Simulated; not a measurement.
Isolated molecules relaxed with PBE0-D4/def2-TZVP; ΔE leaves out vibrations. CCSD(T)/CBS adds triple-zeta CCSD(T) − MP2 to the extrapolated MP2 energy (def2 sets, frozen cores). Functionals use def2-TZVPP. B3LYP here is the variant with VWN-RPA as its local correlation; programs differ in this. HSE06 is defined as in plane-wave codes. def2 core potentials past Kr. For Ga, W outer-core shells are correlated without core-valence functions, which leaves a few kJ/mol of doubt a bond. Scalar relativity is left out up to krypton. One conformer a species, not always the lowest.

Reaction (redistribution): `[NH2][W](=[O])(=[O])[F]` + `C[N](C)[GaH2]` → `C[N](C)[W](=[O])(=[O])[F]` + `[NH2][GaH2]`

`[NH2][W](=[O])(=[O])[F]`:

Cartesian coordinates in Å:
```
N -0.257 -0.987 0.610
W 0.152 0.599 -0.410
O -0.862 1.848 0.147
O 1.785 0.990 -0.125
F -0.126 0.319 -2.232
H -1.136 -1.128 1.086
H 0.445 -1.641 0.924
```

`C[N](C)[GaH2]`:

Z-matrix (Å, degrees):
```
C
N 1 1.440
H 1 1.092 2 110.8
H 1 1.100 2 111.5 3 120.2
H 1 1.100 2 111.5 3 -120.2
C 2 1.440 1 112.9 3 180.0
Ga 2 1.820 1 123.6 3 -0.0
H 6 1.092 2 110.8 1 180.0
H 6 1.100 2 111.6 1 59.8
H 6 1.100 2 111.6 1 -59.8
H 7 1.561 2 116.1 1 -180.0
H 7 1.561 2 116.1 1 0.0
```

`C[N](C)[W](=[O])(=[O])[F]`:

Cartesian coordinates in Å:
```
C -0.366 -0.556 1.373
N -0.001 -0.133 0.033
C 0.874 -1.070 -0.648
W -0.482 1.576 -0.697
O 0.784 2.062 -1.736
O -0.658 2.660 0.611
F -2.089 1.434 -1.649
H -0.936 -1.490 1.335
H 0.534 -0.725 1.976
H -0.974 0.202 1.868
H 1.780 -1.242 -0.055
H 0.366 -2.031 -0.787
H 1.169 -0.688 -1.624
```

`[NH2][GaH2]`:

Z-matrix (Å, degrees):
```
N
Ga 1 1.813
H 1 1.006 2 124.1
H 1 1.006 2 124.0 3 -180.0
H 2 1.561 1 116.7 3 -180.0
H 2 1.561 1 116.7 3 0.0
```

| level | ΔE (kJ/mol) |
| --- | --- |
| B3LYP-D4 | -15.2 |
| PBE-QIDH | -18.0 |
| HSE06 | -13.5 |
| CCSD/def2-TZVPP | -17.4 |

(1) What does CCSD(T)/CBS give? (Estimate.)

Largest T1 diagnostic among the species: 0.022, so the coupled-cluster value is less sure than usual.

Results:

(1) The calculation gave: -19.6 kJ/mol. The listed levels differ from it by 4.4, 1.6, 6.1, 2.2 kJ/mol.

In def2-TZVPP, CCSD(T) changes the Hartree–Fock value by −5.2 kJ/mol (the triples alone add −1.8 kJ/mol) and MP2 changes it by −10.0 kJ/mol. Leaving LDA and LC-ωPBE aside and taking each functional with its dispersion term where it has one, the values, not all of them listed here, spread over 6.2 kJ/mol, from PBE-QIDH to revPBE-D4.

CCSD(T)/CBS has its own doubt, a few kJ/mol and more with outer-core shells, so smaller differences from it don't rank the levels.

Wall-clock times of runs on species here (6 to 13 atoms): revPBE-D4/def2-TZVPP single point (4 runs), 0.35 to 9.5 s each on 2 to 4 threads, plus one NVIDIA H100 GPU for one of the runs; PBE0-D4/def2-TZVPP single point (4 runs), 0.45 to 4.9 s each on 2 to 4 threads, plus one NVIDIA H100 GPU for one of the runs; PBE0-D4/def2-TZVP relaxation (4 runs), 2.3 to 31 s each on 2 to 4 threads, plus one NVIDIA H100 GPU for one of the runs; PBE0-D4/def2-TZVP vibrational analysis (4 runs), 11 s to 2.8 min each on 2 to 4 threads, plus one NVIDIA H100 GPU for one of the runs. They ran on various AMD EPYC, Arm Neoverse and Intel Xeon processors. The hosts and some GPUs were shared with other jobs. The program was a development build.
